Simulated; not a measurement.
## Nudged elastic band run: CH₇BClNO

input.yaml

```yaml
crystal:
  periodic: [false, false, false]
  atoms:
    - { symbol: B, position_ang: [-0.036087, 0.27577, 0.224298] }
    - { symbol: C, position_ang: [-0.034303, 0.368973, 1.799] }
    - { symbol: H, position_ang: [-1.012085, 0.1162, 2.259738] }
    - { symbol: H, position_ang: [0.74414, -0.292827, 2.231388] }
    - { symbol: H, position_ang: [0.229542, 1.402957, 2.111338] }
    - { symbol: Cl, position_ang: [1.482521, 0.531153, -0.691817] }
    - { symbol: "N", position_ang: [-1.213617, 0.041747, -0.528391] }
    - { symbol: H, position_ang: [-2.137572, 0.016336, -0.096117] }
    - { symbol: H, position_ang: [-1.231282, 0.083985, -1.548405] }
    - { symbol: O, position_ang: [-0.091479, -2.718493, 0.257594] }
    - { symbol: H, position_ang: [-0.627312, -2.012446, -0.159792] }
    - { symbol: H, position_ang: [-0.397467, -2.679755, 1.182862] }
basis:
  gaussian: { orbitals: def2-SVP }
hamiltonian:
  xc: revpbe
  dispersion: d4
neb:
  order_check: false
  images: 5
  f_tol: 0.05
  max_iterations: 60
  final_atoms:
    - { symbol: B, position_ang: [-0.1194094, -0.66110989, -0.8262069] }
    - { symbol: C, position_ang: [0.04110644, -0.10541426, 2.52791398] }
    - { symbol: H, position_ang: [-0.92794512, 0.28246103, 2.16049353] }
    - { symbol: H, position_ang: [0.10044388, 0.00527886, 3.62774246] }
    - { symbol: H, position_ang: [0.85955009, 0.45861245, 2.04357462] }
    - { symbol: Cl, position_ang: [1.34854111, 0.32339731, -1.14666998] }
    - { symbol: "N", position_ang: [-1.38194331, -0.02308211, -0.89226198] }
    - { symbol: H, position_ang: [-2.27156279, -0.48957433, -0.71993155] }
    - { symbol: H, position_ang: [-1.46933001, 0.96802029, -1.10827991] }
    - { symbol: O, position_ang: [0.09257203, -1.98677601, -0.52870205] }
    - { symbol: H, position_ang: [-0.73359961, -2.46690825, -0.3454397] }
    - { symbol: H, position_ang: [0.1365757, -1.1713051, 2.24946348] }
  initial_path:
    images:
      - { positions_ang: [[-0.036087, 0.27577, 0.224298], [-0.034303, 0.368973, 1.799], [-1.012085, 0.1162, 2.259738], [0.74414, -0.292827, 2.231388], [0.229542, 1.402957, 2.111338], [1.482521, 0.531153, -0.691817], [-1.213617, 0.041747, -0.528391], [-2.137572, 0.016336, -0.096117], [-1.231282, 0.083985, -1.548405], [-0.091479, -2.718493, 0.257594], [-0.627312, -2.012446, -0.159792], [-0.397467, -2.679755, 1.182862]] }
      - { positions_ang: [[-0.02458668, 0.18278761, 0.1484817], [-0.02423944, 0.25072488, 1.84825659], [-1.00885359, -0.02167523, 2.27941648], [0.75179241, -0.42491346, 2.26244603], [0.22686687, 1.28167776, 2.17703485], [1.52514421, 0.35338, -0.77158111], [-1.25669752, 0.02187967, -0.61219038], [-2.09410268, -0.2681746, -0.28898867], [-1.35280479, 0.31980594, -1.50425888], [-0.13165378, -2.3481418, 0.35510224], [-0.62195628, -2.06465449, -0.16929979], [-0.31390973, -2.14909629, 1.31727694]] }
      - { positions_ang: [[-0.01308636, 0.08980522, 0.07266539], [-0.01417588, 0.13247676, 1.89751318], [-1.00562218, -0.15955046, 2.29909497], [0.75944483, -0.55699991, 2.29350405], [0.22419175, 1.16039853, 2.2427317], [1.56776742, 0.17560701, -0.85134522], [-1.29977803, 0.00201233, -0.69598976], [-2.05063337, -0.55268519, -0.48186034], [-1.47432758, 0.55562687, -1.46011277], [-0.17182857, -1.9777906, 0.45261048], [-0.61660056, -2.11686297, -0.17880759], [-0.23035247, -1.61843759, 1.45169188]] }
      - { positions_ang: [[-0.00158605, -0.00317716, -0.00315091], [-0.00411231, 0.01422864, 1.94676977], [-1.00239077, -0.29742569, 2.31877345], [0.76709724, -0.68908637, 2.32456208], [0.22151662, 1.03911929, 2.30842856], [1.61039062, -0.00216599, -0.93110933], [-1.34285855, -0.017855, -0.77978913], [-2.00716405, -0.83719579, -0.674732], [-1.59585037, 0.79144781, -1.41596665], [-0.21200335, -1.6074394, 0.55011873], [-0.61124484, -2.16907146, -0.18831538], [-0.1467952, -1.08777888, 1.58610683]] }
      - { positions_ang: [[-0.0408605, -0.22248807, -0.27750291], [0.0109606, -0.02565233, 2.1404845], [-0.97757556, -0.10413011, 2.26601348], [0.54487946, -0.45763129, 2.75895554], [0.43419444, 0.84561701, 2.22014391], [1.52310745, 0.10635511, -1.00296288], [-1.3558868, -0.01959737, -0.81728008], [-2.09529696, -0.72132197, -0.68979852], [-1.55367691, 0.8503053, -1.3134044], [-0.11047823, -1.73388494, 0.1905118], [-0.65202976, -2.26835039, -0.24069015], [-0.05233823, -1.11562095, 1.80722571]] }
      - { positions_ang: [[-0.08013495, -0.44179898, -0.55185491], [0.02603352, -0.06553329, 2.33419924], [-0.95276034, 0.08916546, 2.2132535], [0.32266167, -0.22617621, 3.193349], [0.64687227, 0.65211473, 2.13185927], [1.43582428, 0.21487621, -1.07481643], [-1.36891506, -0.02133974, -0.85477103], [-2.18342987, -0.60544815, -0.70486504], [-1.51150346, 0.9091628, -1.21084216], [-0.0089531, -1.86033047, -0.16909512], [-0.69281469, -2.36762932, -0.29306492], [0.04211873, -1.14346303, 2.02834459]] }
      - { positions_ang: [[-0.1194094, -0.66110989, -0.8262069], [0.04110644, -0.10541426, 2.52791398], [-0.92794512, 0.28246103, 2.16049353], [0.10044388, 0.00527886, 3.62774246], [0.85955009, 0.45861245, 2.04357462], [1.34854111, 0.32339731, -1.14666998], [-1.38194331, -0.02308211, -0.89226198], [-2.27156279, -0.48957433, -0.71993155], [-1.46933001, 0.96802029, -1.10827991], [0.09257203, -1.98677601, -0.52870205], [-0.73359961, -2.46690825, -0.3454397], [0.1365757, -1.1713051, 2.24946348]] }
```

Launched with:

```bash
$ dft run input.yaml --threads 4 --pin off --max-ram 5120MiB --backend cpu --events-out ev --progress --plain --runs-dir out
```

Output, in part (warnings, iteration lines):

```
NEB end point (image 0): max|allowed force component| = 2.915e-2 eV/Å (the criterion of neb.relax_end_points is 1.000e-2)
NEB end point (image 6): max|allowed force component| = 1.336e-2 eV/Å (the criterion of neb.relax_end_points is 1.000e-2)
NEB iter   1: max|band force component| = 1.710e1 eV/Å  barrier→ = 4.7342 eV  barrier← = 5.7833 eV  Δτ_max = 0.2000 Å  (199 SCF iters)
NEB iter   2: max|band force component| = 2.988e0 eV/Å  barrier→ = 2.6396 eV  barrier← = 3.6887 eV  Δτ_max = 0.2000 Å  (173 SCF iters)
NEB iter   3: max|band force component| = 1.504e0 eV/Å  barrier→ = 2.1358 eV  barrier← = 3.1850 eV  Δτ_max = 0.1982 Å  (171 SCF iters)
NEB iter   4: max|band force component| = 1.366e0 eV/Å  barrier→ = 1.9262 eV  barrier← = 2.9753 eV  Δτ_max = 0.2000 Å  (165 SCF iters)
NEB iter   5: max|band force component| = 1.069e0 eV/Å  barrier→ = 1.7164 eV  barrier← = 2.7655 eV  Δτ_max = 0.1986 Å  (145 SCF iters)
NEB iter   6: max|band force component| = 1.509e0 eV/Å  barrier→ = 1.5383 eV  barrier← = 2.5874 eV  Δτ_max = 0.0988 Å  (149 SCF iters)
NEB iter   7: max|band force component| = 1.650e0 eV/Å  barrier→ = 1.2016 eV  barrier← = 2.2508 eV  Δτ_max = 0.0500 Å  (152 SCF iters)
NEB iter   8: max|band force component| = 1.120e0 eV/Å  barrier→ = 0.9992 eV  barrier← = 2.0483 eV  Δτ_max = 0.0996 Å  (146 SCF iters)
NEB iter   9: max|band force component| = 8.477e-1 eV/Å  barrier→ = 0.9576 eV  barrier← = 2.0067 eV  Δτ_max = 0.0995 Å  (152 SCF iters)
NEB iter  10: max|band force component| = 5.626e-1 eV/Å  barrier→ = 0.8961 eV  barrier← = 1.9453 eV  Δτ_max = 0.0992 Å  (146 SCF iters)
NEB iter  11: max|band force component| = 5.724e-1 eV/Å  barrier→ = 0.8737 eV  barrier← = 1.9228 eV  CI = image 2  Δτ_max = 0.2000 Å  (149 SCF iters)
NEB iter  12: max|band force component| = 1.668e0 eV/Å  barrier→ = 1.2345 eV  barrier← = 2.2837 eV  CI = image 2  Δτ_max = 0.0996 Å  (150 SCF iters)
NEB iter  13: max|band force component| = 1.571e0 eV/Å  barrier→ = 1.3340 eV  barrier← = 2.3832 eV  CI = image 2  Δτ_max = 0.1977 Å  (140 SCF iters)
NEB iter  14: max|band force component| = 1.333e0 eV/Å  barrier→ = 1.4154 eV  barrier← = 2.4645 eV  CI = image 2  Δτ_max = 0.1989 Å  (135 SCF iters)
NEB iter  15: max|band force component| = 1.157e0 eV/Å  barrier→ = 1.3336 eV  barrier← = 2.3827 eV  CI = image 2  Δτ_max = 0.1979 Å  (143 SCF iters)
NEB iter  16: max|band force component| = 1.168e0 eV/Å  barrier→ = 1.2739 eV  barrier← = 2.3231 eV  CI = image 2  Δτ_max = 0.1952 Å  (145 SCF iters)
NEB iter  17: max|band force component| = 1.217e0 eV/Å  barrier→ = 1.2148 eV  barrier← = 2.2639 eV  CI = image 2  Δτ_max = 0.1954 Å  (142 SCF iters)
NEB iter  18: max|band force component| = 1.231e0 eV/Å  barrier→ = 1.1955 eV  barrier← = 2.2447 eV  CI = image 2  Δτ_max = 0.1956 Å  (144 SCF iters)
NEB iter  19: max|band force component| = 1.337e0 eV/Å  barrier→ = 1.2546 eV  barrier← = 2.3037 eV  CI = image 2  Δτ_max = 0.1976 Å  (143 SCF iters)
NEB iter  20: max|band force component| = 1.456e0 eV/Å  barrier→ = 1.3369 eV  barrier← = 2.3860 eV  CI = image 2  Δτ_max = 0.2000 Å  (154 SCF iters)
NEB iter  21: max|band force component| = 1.345e0 eV/Å  barrier→ = 1.4135 eV  barrier← = 2.4626 eV  CI = image 2  Δτ_max = 0.2000 Å  (147 SCF iters)
NEB iter  22: max|band force component| = 1.318e0 eV/Å  barrier→ = 1.4313 eV  barrier← = 2.4804 eV  CI = image 2  Δτ_max = 0.1969 Å  (160 SCF iters)
NEB iter  23: max|band force component| = 9.801e-1 eV/Å  barrier→ = 1.4034 eV  barrier← = 2.4525 eV  CI = image 2  Δτ_max = 0.1967 Å  (154 SCF iters)
NEB iter  24: max|band force component| = 8.469e-1 eV/Å  barrier→ = 1.3685 eV  barrier← = 2.4176 eV  CI = image 2  Δτ_max = 0.1994 Å  (153 SCF iters)
NEB iter  25: max|band force component| = 1.024e0 eV/Å  barrier→ = 1.3531 eV  barrier← = 2.4022 eV  CI = image 2  Δτ_max = 0.2000 Å  (146 SCF iters)
NEB iter  26: max|band force component| = 1.370e0 eV/Å  barrier→ = 1.4006 eV  barrier← = 2.4497 eV  CI = image 2  Δτ_max = 0.1995 Å  (153 SCF iters)
NEB iter  27: max|band force component| = 1.395e0 eV/Å  barrier→ = 1.6229 eV  barrier← = 2.6720 eV  CI = image 2  Δτ_max = 0.1986 Å  (168 SCF iters)
NEB iter  28: max|band force component| = 9.131e-1 eV/Å  barrier→ = 1.5731 eV  barrier← = 2.6222 eV  CI = image 2  Δτ_max = 0.1983 Å  (161 SCF iters)
NEB iter  29: max|band force component| = 1.399e0 eV/Å  barrier→ = 1.5196 eV  barrier← = 2.5687 eV  CI = image 2  Δτ_max = 0.1000 Å  (157 SCF iters)
NEB iter  30: max|band force component| = 3.407e-1 eV/Å  barrier→ = 1.4819 eV  barrier← = 2.5310 eV  CI = image 2  Δτ_max = 0.1983 Å  (143 SCF iters)
NEB iter  31: max|band force component| = 4.676e-1 eV/Å  barrier→ = 1.4320 eV  barrier← = 2.4811 eV  CI = image 2  Δτ_max = 0.1002 Å  (146 SCF iters)
NEB iter  32: max|band force component| = 6.953e-1 eV/Å  barrier→ = 1.3733 eV  barrier← = 2.4224 eV  CI = image 2  Δτ_max = 0.1000 Å  (147 SCF iters)
NEB iter  33: max|band force component| = 8.467e-1 eV/Å  barrier→ = 1.3741 eV  barrier← = 2.4232 eV  CI = image 2  Δτ_max = 0.0994 Å  (146 SCF iters)
NEB iter  34: max|band force component| = 4.642e-1 eV/Å  barrier→ = 1.4950 eV  barrier← = 2.5441 eV  CI = image 2  Δτ_max = 0.1973 Å  (153 SCF iters)
NEB iter  35: max|band force component| = 4.327e-1 eV/Å  barrier→ = 1.4594 eV  barrier← = 2.5085 eV  CI = image 2  Δτ_max = 0.1980 Å  (143 SCF iters)
NEB iter  36: max|band force component| = 5.685e-1 eV/Å  barrier→ = 1.4206 eV  barrier← = 2.4698 eV  CI = image 2  Δτ_max = 0.1973 Å  (145 SCF iters)
NEB iter  37: max|band force component| = 4.569e-1 eV/Å  barrier→ = 1.4999 eV  barrier← = 2.5490 eV  CI = image 2  Δτ_max = 0.1989 Å  (149 SCF iters)
NEB iter  38: max|band force component| = 7.303e-1 eV/Å  barrier→ = 1.3980 eV  barrier← = 2.4471 eV  CI = image 2  Δτ_max = 0.0996 Å  (145 SCF iters)
NEB iter  39: max|band force component| = 9.009e-1 eV/Å  barrier→ = 1.3436 eV  barrier← = 2.3927 eV  CI = image 2  Δτ_max = 0.1973 Å  (134 SCF iters)
NEB iter  40: max|band force component| = 9.776e-1 eV/Å  barrier→ = 1.2956 eV  barrier← = 2.3448 eV  CI = image 2  Δτ_max = 0.1715 Å  (146 SCF iters)
NEB iter  41: max|band force component| = 1.097e0 eV/Å  barrier→ = 1.2243 eV  barrier← = 2.2734 eV  CI = image 2  Δτ_max = 0.2000 Å  (144 SCF iters)
NEB iter  42: max|band force component| = 1.240e0 eV/Å  barrier→ = 1.0343 eV  barrier← = 2.0834 eV  CI = image 2  Δτ_max = 0.1994 Å  (151 SCF iters)
NEB iter  43: max|band force component| = 1.034e0 eV/Å  barrier→ = 0.7690 eV  barrier← = 1.8181 eV  CI = image 2  Δτ_max = 0.2000 Å  (146 SCF iters)
NEB iter  44: max|band force component| = 5.524e0 eV/Å  barrier→ = 0.6201 eV  barrier← = 1.6692 eV  CI = image 1  Δτ_max = 0.1005 Å  (141 SCF iters)
NEB iter  45: max|band force component| = 2.973e0 eV/Å  barrier→ = 0.9146 eV  barrier← = 1.9637 eV  CI = image 2  Δτ_max = 0.1983 Å  (143 SCF iters)
NEB iter  46: max|band force component| = 4.750e0 eV/Å  barrier→ = 0.5473 eV  barrier← = 1.5964 eV  CI = image 1  Δτ_max = 0.2000 Å  (140 SCF iters)
NEB iter  47: max|band force component| = 3.422e0 eV/Å  barrier→ = 1.0934 eV  barrier← = 2.1426 eV  CI = image 2  Δτ_max = 0.2000 Å  (147 SCF iters)
NEB iter  48: max|band force component| = 3.338e0 eV/Å  barrier→ = 0.8657 eV  barrier← = 1.9149 eV  CI = image 2  Δτ_max = 0.1950 Å  (143 SCF iters)
NEB iter  49: max|band force component| = 4.932e0 eV/Å  barrier→ = 0.5891 eV  barrier← = 1.6382 eV  CI = image 1  Δτ_max = 0.2000 Å  (141 SCF iters)
NEB iter  50: max|band force component| = 2.817e0 eV/Å  barrier→ = 1.0093 eV  barrier← = 2.0584 eV  CI = image 2  Δτ_max = 0.2000 Å  (141 SCF iters)
NEB iter  51: max|band force component| = 4.814e0 eV/Å  barrier→ = 0.5325 eV  barrier← = 1.5817 eV  CI = image 1  Δτ_max = 0.1944 Å  (147 SCF iters)
NEB iter  52: max|band force component| = 2.398e0 eV/Å  barrier→ = 0.7530 eV  barrier← = 1.8021 eV  CI = image 2  Δτ_max = 0.2000 Å  (142 SCF iters)
NEB iter  53: max|band force component| = 4.656e0 eV/Å  barrier→ = 0.4646 eV  barrier← = 1.5137 eV  CI = image 1  Δτ_max = 0.1940 Å  (146 SCF iters)
NEB iter  54: max|band force component| = 3.103e0 eV/Å  barrier→ = 0.8865 eV  barrier← = 1.9356 eV  CI = image 2  Δτ_max = 0.1965 Å  (144 SCF iters)
NEB iter  55: max|band force component| = 4.946e0 eV/Å  barrier→ = 0.5022 eV  barrier← = 1.5513 eV  CI = image 1  Δτ_max = 0.1987 Å  (143 SCF iters)
NEB iter  56: max|band force component| = 4.163e0 eV/Å  barrier→ = 1.4913 eV  barrier← = 2.5405 eV  CI = image 2  Δτ_max = 0.2000 Å  (147 SCF iters)
NEB iter  57: max|band force component| = 3.189e0 eV/Å  barrier→ = 0.8835 eV  barrier← = 1.9326 eV  CI = image 2  Δτ_max = 0.2000 Å  (139 SCF iters)
NEB iter  58: max|band force component| = 4.665e0 eV/Å  barrier→ = 0.5301 eV  barrier← = 1.5792 eV  CI = image 1  Δτ_max = 0.1965 Å  (148 SCF iters)
NEB iter  59: max|band force component| = 3.382e0 eV/Å  barrier→ = 1.1102 eV  barrier← = 2.1593 eV  CI = image 2  Δτ_max = 0.2000 Å  (145 SCF iters)
NEB iter  60: max|band force component| = 4.638e0 eV/Å  barrier→ = 0.5272 eV  barrier← = 1.5763 eV  CI = image 1  Δτ_max = 0.1950 Å  (145 SCF iters)
Error: NEB band did not converge after 60 iterations: max|band force component| = 4.64e0 eV/Å (threshold 5.0e-2); raise `neb.max_iterations` in a new run, which can start from the last band evaluated (`neb.initial_path`, with `crystal.atoms` and `neb.final_atoms` set to its first and last images), …
```

The run ended unconverged. The band didn't meet its force threshold, so its energies are provisional: the largest band force was still 4.64 eV/Å, and over the last iterations the top moved between 0.53 and 1.11 eV. Neighbouring images lie up to 4.5 Å apart, so the band is torn or far too coarse. The orbitals stay closed-shell, which can raise the energy where a bond breaks towards radicals; this wasn't checked here.

Final band (atoms are numbered from 1 in the order of the input):

```tsv
image	path coordinate (Å)	energy (eV)	B1–C2 (Å)	O10–H12 (Å)	B1–O10 (Å)
0	0.00	0.00	1.58	0.98	2.99
1	4.48	0.53	1.60	0.99	1.74
2	8.93	0.44	1.53	0.94	2.21
3	11.56	-0.83	2.94	2.10	1.38
4	14.18	-1.03	3.72	4.00	1.37
5	16.81	-1.03	4.03	4.59	1.37
6	19.44	-1.05	3.40	2.90	1.38
```

Run time: 5.2 min on 4 threads of Arm Neoverse V1, with other jobs on the host, peak memory 0.16 GiB.
